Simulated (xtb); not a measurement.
C2H2N3, charge -1, singlet, at a GFN2-xTB geometry (a state made from the parent by changing its charge); GFN2-xTB with GBSA(water) (xtb 6.7.1).

xtb was given this input:
```
$ xtb mol.xyz --gfn 2 --chrg -1 --gbsa water --json

# file mol.xyz
7

C      1.03122527     0.26943619    -0.15666116
N      0.07689921     1.17287628     0.12394473
C     -0.98983936     0.36178684     0.22336621
N     -0.72726811    -0.91718413     0.02493251
N      0.60301301    -0.97797007    -0.22520459
H      2.06709405     0.54175000    -0.31383194
H     -1.98391828     0.72685719     0.44789311
```

Task: Write the output that xtb gives for this input, abridged.

Result: 
```
   ID    Z sym.   atoms
    1    6 C      1, 3
    2    7 N      2, 4, 5
    3    1 H      6, 7

           -------------------------------------------------
          |                Calculation Setup                |
           -------------------------------------------------

           -------------------------------------------------
          |                 G F N 2 - x T B                 |
           -------------------------------------------------

      * Solvation model:               GBSA
        Solvent                        water
        Parameter file                 internal GFN2-xTB/GBSA
        Dielectric constant                8.0200E+01
        Reference state                gsolv [1 M gas/solution]
        Free energy shift                  1.8574E-03 Eh       1.1656E+00 kcal/mol
        Temperature                        2.9815E+02 K
        Density                            1.0000E+00 kg/L
        Solvent mass                       1.8000E+01 g/mol
        Interaction kernel             Still
        Born radius scaling (c1)           1.5524E+00
        Born radii integrator          GBOBC
        Born offset                        2.4628E-02 a0       4.6540E-02 AA
        H-bond correction              true
        Ion screening                  false
        Surface tension                    1.0000E-05 Eh       1.5569E+01 dyn/cm
        Grid points                               230 per atom

          ...................................................
          :                      SETUP                      :
          :.................................................:
          :  # basis functions                  22          :
          :  # atomic orbitals                  22          :
          :  # shells                           12          :
          :  # electrons                        26          :
          :  max. iterations                   250          :
          :  Hamiltonian                  GFN2-xTB          :
          :  restarted?                      false          :
          :  GBSA solvation                   true          :
          :  PC potential                    false          :
          :  electronic temp.          300.0000000     K    :
          :  accuracy                    1.0000000          :
          :  -> integral cutoff          0.2500000E+02      :
          :  -> integral neglect         0.1000000E-07      :
          :  -> SCF convergence          0.1000000E-05 Eh   :
          :  -> wf. convergence          0.1000000E-03 e    :
          :  Broyden damping             0.4000000          :
          :  net charge                         -1          :
          :  unpaired electrons                  0          :
          ...................................................

 iter      E             dE          RMSdq      gap      omega  full diag
   1    -14.5134787 -0.145135E+02  0.389E+00    5.29       0.0  T
   2    -14.5151501 -0.167142E-02  0.227E+00    5.28       1.0  T
   3    -14.5154984 -0.348334E-03  0.219E-01    4.99       1.0  T
   4    -14.5155480 -0.495504E-04  0.814E-02    4.97       1.0  T
   5    -14.5155463  0.171580E-05  0.333E-02    4.98       1.1  T
   6    -14.5155500 -0.372987E-05  0.504E-03    4.97       7.5  T
   7    -14.5155500  0.144280E-08  0.207E-03    4.97      18.3  T
   8    -14.5155500 -0.188629E-07  0.359E-04    4.97     105.2  T
   9    -14.5155500 -0.165091E-09  0.235E-05    4.97    1605.9  T

   *** convergence criteria satisfied after 9 iterations ***

         :::::::::::::::::::::::::::::::::::::::::::::::::::::
         ::                     SUMMARY                     ::
         :::::::::::::::::::::::::::::::::::::::::::::::::::::
         :: total energy             -14.360504186209 Eh    ::
         :: total w/o Gsasa/hb       -14.352777499220 Eh    ::
         :: gradient norm              0.004805583042 Eh/a0 ::
         :: HOMO-LUMO gap              4.972582977264 eV    ::
         ::.................................................::
         :: SCC energy               -14.515549852581 Eh    ::
         :: -> isotropic ES            0.162432094693 Eh    ::
         :: -> anisotropic ES         -0.002834774795 Eh    ::
         :: -> anisotropic XC          0.017112445704 Eh    ::
         :: -> dispersion             -0.004641794362 Eh    ::
         :: -> Gsolv                  -0.099504144447 Eh    ::
         ::    -> Gelec               -0.091777457458 Eh    ::
         ::    -> Gsasa               -0.006511385810 Eh    ::
         ::    -> Ghb                 -0.003072744305 Eh    ::
         ::    -> Gshift               0.001857443127 Eh    ::
         :: repulsion energy           0.155045666372 Eh    ::
         :: add. restraining           0.000000000000 Eh    ::
         :: total charge              -1.000000000000 e     ::
         :::::::::::::::::::::::::::::::::::::::::::::::::::::

           -------------------------------------------------
          |                Property Printout                |
           -------------------------------------------------

    * Orbital Energies and Occupations

         #    Occupation            Energy/Eh            Energy/eV
      -------------------------------------------------------------
         1        2.0000           -0.6296575             -17.1339
         2        2.0000           -0.5772647             -15.7082
         3        2.0000           -0.5726027             -15.5813
         4        2.0000           -0.5284166             -14.3789
         5        2.0000           -0.5169825             -14.0678
         6        2.0000           -0.4764558             -12.9650
         7        2.0000           -0.4752295             -12.9317
         8        2.0000           -0.4338030             -11.8044
         9        2.0000           -0.3856847             -10.4950
        10        2.0000           -0.3771197             -10.2620
        11        2.0000           -0.3561295              -9.6908
        12        2.0000           -0.3386383              -9.2148
        13        2.0000           -0.3358838              -9.1399 (HOMO)
        14                         -0.1531448              -4.1673 (LUMO)
        15                         -0.1404183              -3.8210
        16                          0.1220271               3.3205
        17                          0.1536821               4.1819
        18                          0.2379712               6.4755
        19                          0.3287544               8.9459
        20                          0.4149164              11.2904
        21                          0.4651513              12.6574
        22                          0.5190825              14.1250
      -------------------------------------------------------------
                  HL-Gap            0.1827391 Eh            4.9726 eV
             Fermi-level           -0.2445143 Eh           -6.6536 eV

     #   Z          covCN         q      C6AA      α(0)
     1   6 C        3.262     0.136    23.962     7.906
     2   7 N        1.870    -0.446    32.695     8.476
     3   6 C        3.262     0.136    23.962     7.906
     4   7 N        2.061    -0.339    29.509     8.058
     5   7 N        2.061    -0.339    29.508     8.058
     6   1 H        0.925    -0.075     4.746     3.407
     7   1 H        0.925    -0.075     4.747     3.407

 Mol. C6AA /au·bohr⁶  :        942.395463
 Mol. C8AA /au·bohr⁸  :      21184.219296
 Mol. α(0) /au        :         47.218264

Wiberg/Mayer (AO) data.
largest (>0.10) Wiberg bond orders for each atom

 ---------------------------------------------------------------------------
     #   Z sym  total        # sym  WBO       # sym  WBO       # sym  WBO
 ---------------------------------------------------------------------------
     1   6 C    3.968 --     5 N    1.511     2 N    1.367     6 H    0.959
     2   7 N    2.942 --     3 C    1.367     1 C    1.367
     3   6 C    3.968 --     4 N    1.511     2 N    1.367     7 H    0.959
     4   7 N    2.955 --     3 C    1.511     5 N    1.244
     5   7 N    2.955 --     1 C    1.511     4 N    1.244
     6   1 H    0.994 --     1 C    0.959
     7   1 H    0.994 --     3 C    0.959
 ---------------------------------------------------------------------------

Topologies differ in total number of bonds
Writing topology from bond orders to xtbtopo.mol

molecular dipole:
                 x           y           z       tot (Debye)
 q only:        0.014       0.208       0.022
   full:        0.036       0.545       0.058       1.397
molecular quadrupole (traceless):
                xx          xy          yy          xz          yz          zz
 q only:        0.025      -0.285      -3.277       0.591      -0.739       3.252
  q+dip:        2.051      -0.594      -6.265       0.362      -1.148       4.214
   full:        2.015      -0.675      -7.211       0.549      -1.367       5.196

           -------------------------------------------------
          | TOTAL ENERGY              -14.360504186209 Eh   |
          | GRADIENT NORM               0.004805583042 Eh/α |
          | HOMO-LUMO GAP               4.972582977264 eV   |
           -------------------------------------------------

normal termination of xtb
```
